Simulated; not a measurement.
Reactions of `C[Si](N)(O)O[SiH3]`.

Computed with an electronic-structure code on PBE0-D4/def2-TZVP structures; ΔE is electronic, products minus reactants. CBS: MP2 limit from def2 TZ/QZ plus the TZ coupled-cluster correction, frozen cores. This one scheme is used for every species. DFT in def2-TZVPP. Elements past krypton have def2 core potentials. For Br, Sn outer-core shells are correlated without core-valence functions, which leaves a few kJ/mol of doubt a bond. Scalar relativity is left out up to krypton. One conformer a species, not always the lowest.

```csv
reaction,HF/CBS(def2) (eV),B2PLYP (eV),CCSD/CBS(def2) (eV),ωB97X-V (eV),CCSD(T)/CBS(def2) (eV)
`C[Si](N)(O)O[SiH3]` + H₂ → `C[SiH](N)O[SiH3]` + H₂O,0.96,1.02,0.99,1.02,1.02
`C[Si](N)(O)O[SiH3]` + NH₃ → `N[Si](N)(O)O[SiH3]` + CH₄,-0.85,-0.76,-0.74,-0.73,-0.73
`C[Si](N)(O)O[SiH3]` + `BrC1CCCC1` → `C[Si](O)(Br)O[SiH3]` + `NC1CCCC1`,-0.18,-0.13,-0.16,-0.20,-0.15
`C[Si](N)(O)O[SiH3]` + `N[SiH2][SnH3]` → `N[Si](N)(O)O[SiH3]` + `C[SiH2][SnH3]`,-0.28,-0.26,-0.28,-0.26,-0.28
`C[Si](N)(O)O[SiH3]` → CH₃NH₂ + `O[Si]O[SiH3]`,3.06,2.99,3.17,3.17,3.17
`C[Si](N)(O)O[SiH3]` + H₂ → `C[SiH](N)O` + `O[SiH3]`,1.20,1.21,1.25,1.24,1.28
`C[Si](N)(O)O[SiH3]` + `[CH3][SnH2][AlH2]` → `C[SiH](N)O[SiH3]` + `[CH3][SnH]([OH])[AlH2]`,1.10,1.00,1.03,1.02,1.01
`C[Si](N)(O)O[SiH3]` → `C[SiH](O)N[SiH2]O`,0.78,0.63,0.64,0.61,0.61
`C[Si](N)(O)O[SiH3]` + `C=C1CC1[SiH3]` → `N[Si](O)([SiH3])O[SiH3]` + `C=C1CC1C`,0.63,0.60,0.61,0.56,0.61
`C[Si](N)(O)O[SiH3]` + BH₃ → `B[Si](C)(N)O` + `O[SiH3]`,1.98,1.73,1.75,1.70,1.73
```

Largest T1 diagnostic: 0.014, for `O[Si]O[SiH3]`.

Wall-clock times of runs on species here (2 to 17 atoms): PBE0-D4/def2-TZVPP single point (24 runs), 0.05 to 14 s each on 2 to 4 threads, plus one NVIDIA H100 GPU for 8 of the runs; PBE0-D4/def2-TZVP vibrational analysis (15 runs), 0.15 s to 3.2 min each on 2 to 4 threads, plus one NVIDIA H100 GPU for one of the runs. They ran on various AMD EPYC, Arm Neoverse and Intel Xeon processors (where recorded). Some hosts and some GPUs were shared, so the times are rough. The program was a development build.
